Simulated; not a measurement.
Consider the substitution at a C–Se bond: `CC(N)[SeH]` + CH₃OH → `COC(C)N` + H₂Se.

Calculated with an electronic-structure code (gas phase, PBE0-D4/def2-TZVP geometries, no zero-point term in ΔE). CBS: MP2 limit from def2 TZ/QZ plus the TZ coupled-cluster correction, frozen cores. This one scheme is used for every species. DFT in def2-TZVPP. B3LYP here is the variant with VWN-RPA as its local correlation; programs differ in this. HSE06 is defined as in plane-wave codes. For Se outer-core shells are correlated without core-valence functions, which leaves a few kJ/mol of doubt a bond. Scalar relativity is left out up to krypton. Each species was taken in one conformer, which may not be the lowest.

| level | ΔE (kJ/mol) | difference from CCSD(T)/CBS |
| --- | --- | --- |
| LDA (SPW92) | -20.9 | -16.5 |
| PBE-D4 | -6.8 | -2.4 |
| revPBE-D4 | -4.2 | 0.2 |
| r2SCAN-D4 | -13.1 | -8.7 |
| B97M-V | -17.2 | -12.8 |
| PBE0-D4 | -8.0 | -3.6 |
| B3LYP-D4 | -9.4 | -5.0 |
| r2SCANh-D4 | -12.8 | -8.4 |
| r2SCAN0-D4 | -12.5 | -8.1 |
| HSE06-D4 | -7.7 | -3.3 |
| BHLYP-D4 | -12.1 | -7.7 |
| CAM-B3LYP-D4 | -17.2 | -12.8 |
| ωB97X-V | -14.5 | -10.1 |
| ωB97M-V | -12.2 | -7.8 |
| B2PLYP | -8.9 | -4.5 |
| PBE-QIDH | -7.1 | -2.7 |
| revPBE | -3.3 | 1.1 |
| BLYP | -9.5 | -5.1 |
| r2SCAN | -12.8 | -8.4 |
| B3LYP | -11.4 | -7.0 |
| r2SCANh | -12.6 | -8.2 |
| r2SCAN0 | -12.4 | -8.0 |
| HSE06 | -8.4 | -4.0 |
| BHLYP | -15.2 | -10.8 |
| CAM-B3LYP | -18.1 | -13.7 |
| LC-ωPBE | -12.8 | -8.4 |
| RPA@PBE/def2-TZVPP | -8.7 | -4.3 |
| HF/def2-SVP | -35.6 | -31.2 |
| MP2/def2-SVP | -26.0 | -21.6 |
| CCSD(T)/def2-SVP | -33.4 | -29.0 |
| HF/def2-TZVPP | -18.2 | -13.8 |
| MP2/def2-TZVPP | -0.4 | 4.0 |
| SCS-MP2/def2-TZVPP | -3.4 | 1.0 |
| CCSD/def2-TZVPP | -9.3 | -4.9 |
| CCSD(T)/def2-TZVPP | -8.3 | -3.9 |
| MP2/def2-QZVPP | 1.9 | 6.3 |
| SCS-MP2/def2-QZVPP | -1.1 | 3.3 |
| HF/CBS(def2) | -18.0 | -13.6 |
| MP2/CBS(def2) | 3.5 | 7.9 |
| CCSD/CBS(def2) | -5.4 | -1.0 |
| CCSD(T)/CBS | -4.4 | 0 |

Largest T1 diagnostic among the species: 0.010.

In def2-TZVPP, CCSD(T) changes the Hartree–Fock value by +9.9 kJ/mol (the triples alone add +1.0 kJ/mol) and MP2 changes it by +17.8 kJ/mol. From BLYP to BHLYP (50 % exact exchange), in def2-TZVPP and without D4, ΔE moves by −5.7 kJ/mol. At CCSD(T), def2-SVP lies −29.0 kJ/mol from the extrapolated value and def2-TZVPP −3.9 kJ/mol.

CCSD(T)/CBS has its own doubt, a few kJ/mol and more with outer-core shells, so smaller differences from it don't rank the levels.

Wall-clock times of runs on species here (3 to 14 atoms): revPBE-D4/def2-TZVPP single point (4 runs), 0.45 to 1.9 s each; CAM-B3LYP-D4/def2-TZVPP single point (4 runs), 0.98 to 3 s each; r2SCAN0-D4/def2-TZVPP single point (4 runs), 1.3 to 3.9 s each; wB97X-V/def2-TZVPP single point (4 runs), 1.3 to 7 s each; PBE0-D4/def2-TZVP relaxation (4 runs), 3.7 to 25 s each; PBE0-D4/def2-TZVP vibrational analysis (4 runs), 4.5 s to 2.5 min each. They ran on 2 to 4 threads of AMD EPYC 7R13 or Arm Neoverse V2 (where recorded). Some hosts were shared, and the program was a development build.
